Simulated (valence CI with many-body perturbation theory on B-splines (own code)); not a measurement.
The numbers below are computed, except where a source is named.
## Ts110+: input, log and results

Method: valence CI with perturbative core correlation (CI+MBPT): five valence electrons over a frozen Dirac-Fock core [He], radial functions for each j: 5 s, 5 p, 3 d, 2 f, with the one-electron correlation potential Σ1 (screened to all orders), the two-electron term Σ2, the three-electron term Σ3, Breit, model QED; selected single and double excitations, second order for the rest, scaled by the run's own slope (own B-spline code, finite nucleus).

Command, and the settings that its task file holds:

```sh
python run_cv.py task.json out
```

```
atom Ts  Z=117  mass_number=294  rms_radius_fm=6.1289
core [He]
valence 2s2 2p3
avg = 1
basis = S
breit = 1
cap = 10000
capref = 1200
cscale = 1
de = 0.0
dress = 0
eps = 2e-08
extrap = 1
h = 0.27
hh = 1
l2 = 3
lcore = 6
maxit = 60
n2 = 5
natural = 0
nlev = 20
nno = [2, 2, 1, 1, 0]
nroot = 26
nsp = [3, 3, 2, 1, 0]
pt2 = 1
qed = 1
rpa = 1
s1 = 1
s2 = 1
s3 = 1
screen = 1
tol = 2e-05
whole = 1
```

It took 8.5 s on 1 thread of Arm Neoverse N1, on a shared host.

Log. The first blocks belong to the next ion, which gives the ionisation energy. Fields: 2J, parity (1 odd), roots, reference size, generating configurations, candidates as configurations/state functions, variational space P, stored matrix elements, Davidson steps; e2 is the range of second-order energies in hartree. The first line gives the box (bohr), its intervals, the orbitals and the steps of their self-consistent field. Window is the range of levels sought, series limit the energy at which the first omitted orbital would enter, core excitation an estimate of the first excitation out of the core, left out the lowest levels not solved, and shifts from estimates the range by which levels moved from their first estimate, all in cm⁻¹.

```
rmax 0.5 intervals 50 orbitals 25 references ['2s2 2p3', '2s 2p4'] scf 2 t 0.5
2J=0 par=0 roots 2 ref 24 generators 3 cand 568/764 P 406/553 nnz 0 it 0
2J=0 par=0 roots 2 ref 24 generators 3 cand 184/235 P 437/610 nnz 0 it 0
   second order: generators 3 cand 153/178 e2 -0.00000 -0.00000
reference levels 302, estimated 132, window 269914107 1/cm; series limit 295621613, core excitation 1401313454
2J=3 par=1 roots 9 ref 52 generators 8 cand 2040/9810 P 974/3560 nnz 1.3e+06 it 4
2J=3 par=1 roots 9 ref 52 generators 8 cand 1750/8797 P 1854/8481 nnz 6e+06 it 5
   second order: generators 13 cand 2108/12518 e2 -0.00001 -0.00000
2J=5 par=1 roots 4 ref 43 generators 4 cand 1628/9155 P 907/3524 nnz 1.3e+06 it 4
2J=5 par=1 roots 4 ref 43 generators 4 cand 1341/8156 P 1519/7364 nnz 5e+06 it 4
   second order: generators 6 cand 1233/9401 e2 -0.00001 -0.00000
2J=1 par=1 roots 5 ref 34 generators 5 cand 1319/4281 P 1262/3541 nnz 1.1e+06 it 4
2J=1 par=1 roots 5 ref 34 generators 5 cand 957/3273 P 1634/5130 nnz 2.2e+06 it 4
   second order: generators 7 cand 1068/4381 e2 -0.00000 -0.00000
2J=5 par=0 roots 6 ref 36 generators 6 cand 1997/10903 P 996/3546 nnz 1.3e+06 it 4
2J=5 par=0 roots 6 ref 36 generators 6 cand 1691/9890 P 1815/8316 nnz 5.6e+06 it 4
   second order: generators 8 cand 1352/9990 e2 -0.00001 -0.00000
2J=1 par=0 roots 6 ref 32 generators 6 cand 1386/4411 P 1312/3540 nnz 1.1e+06 it 4
2J=1 par=0 roots 6 ref 32 generators 6 cand 1018/3400 P 1805/5432 nnz 2.4e+06 it 4
   second order: generators 10 cand 1208/4585 e2 -0.00001 -0.00000
2J=3 par=0 roots 8 ref 43 generators 6 cand 2031/9787 P 938/3558 nnz 1.3e+06 it 4
2J=3 par=0 roots 8 ref 43 generators 6 cand 1762/8771 P 1836/8504 nnz 5.9e+06 it 4
   second order: generators 7 cand 984/4565 e2 -0.00001 -0.00000
2J=7 par=1 roots 2 ref 27 generators 2 cand 781/3804 P 838/3525 nnz 1.2e+06 it 4
2J=7 par=1 roots 2 ref 27 generators 2 cand 564/2806 P 977/4801 nnz 2.6e+06 it 4
   second order: generators 2 cand 425/1530 e2 -0.00000 -0.00000
left out: unestimated 333123300, estimated 285528445, shifts from estimates -5 to 77
operators 0.1
```

The Davidson iterations converged. The settings are bad on purpose, so the numbers may not be properties of the ion.

The last digits are not significant, and no measured levels were compared; by estimate large intervals hold to a few tenths of a per cent, small ones and those within an open d or f shell to about a per cent. The start configuration was taken from a lighter ion of the sequence.

- Valence energy: -10631.51 hartree
- Ionisation energy: 44621 eV
- Reference configurations for the orbitals: 2s2 2p3, 2s 2p4
- Radial orbitals: 25
- Box radius: 0.5258 bohr
- Largest variational space: 8504
- Lowest levels: (2s^2 2p1/2^2 2p3/2) J=3/2 0, (2s^2 2p1/2 2p3/2^2) J=3/2 14378, (2s^2 2p1/2 2p3/2^2) J=5/2 14385, (2s^2 2p1/2 2p3/2^2) J=1/2 14512, (2s 2p1/2^2 2p3/2^2) J=5/2 14923, (2s 2p1/2^2 2p3/2^2) J=1/2 15143, (2s 2p1/2^2 2p3/2^2) J=3/2 15148, (2s^2 2p1/2^2 3s) J=1/2 20246, (2s^2 2p1/2^2 3p1/2) J=1/2 20414, (2s^2 2p1/2^2 3p3/2) J=3/2 24655, (2s^2 2p1/2^2 3d3/2) J=3/2 24805, (2s^2 2p1/2^2 3d5/2) J=5/2 25599, (2s^2 2p3/2^3) J=3/2 29008, (2s 2p1/2 2p3/2^3) J=3/2 [a] 29415 eV

Levels are named by their leading jj configuration (3d3/2^4 stands for four electrons in 3d with j = 3/2), which in mixed levels can hold well under half, so a name can repeat and another be missing. Letters in brackets count levels of one name in rising energy.
